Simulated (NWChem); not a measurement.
# Al2N2H8; SMILES of its parts [NH2][AlH2].[NH2][AlH2]

```xyz
12

Al     0.0000    -1.4241     0.0473
Al     0.0000     1.4241     0.0473
N      1.3635     0.0000     0.0476
H      1.9759     0.0000    -0.7692
H      1.9760     0.0000     0.8644
H      0.0000    -2.1809     1.4519
H      0.0000    -2.1798    -1.3577
N     -1.3635     0.0000     0.0476
H     -1.9759     0.0000    -0.7692
H     -1.9760     0.0000     0.8644
H      0.0000     2.1809     1.4519
H      0.0000     2.1798    -1.3577
```
Atoms are numbered in this order, from 1.

Level: PBE0/def2-SVP (NWChem), optimised geometry, unscaled harmonic frequencies. 

| frequency (cm⁻¹) | IR intensity (km/mol) |
|---|---|
| 97 | 27.6 |
| 340 | 0.0 |
| 364 | 0.0 |
| 398 | 25.4 |
| 437 | 0.0 |
| 453 | 0.0 |
| 463 | 0.0 |
| 528 | 0.7 |
| 532 | 51.2 |
| 598 | 0.0 |
| 630 | 0.0 |
| 641 | 0.0 |
| 730 | 328.5 |
| 743 | 209.9 |
| 760 | 624.3 |
| 766 | 0.0 |
| 808 | 0.0 |
| 848 | 0.0 |
| 852 | 0.0 |
| 855 | 613.7 |
| 1547 | 93.8 |
| 1558 | 0.0 |
| 1903 | 270.2 |
| 1906 | 2.1 |
| 1911 | 577.8 |
| 1914 | 3.0 |
| 3540 | 0.0 |
| 3540 | 73.5 |
| 3616 | 78.3 |
| 3616 | 0.0 |

```json
{
 "zero_point_energy": "52.7 kcal/mol",
 "thermal correction to the enthalpy at 298.15 K (with zero-point energy)": "57.6 kcal/mol",
 "heat capacity Cv": "27.4 cal/(mol K)",
 "entropy at 298.15 K and 1 atm (symmetry number 4)": "76.0 cal/(mol K)",
 "dipole_moment": "0.00 D"
}
```

Rigid rotor and harmonic oscillator; modes under 100 cm⁻¹ make the entropy uncertain.
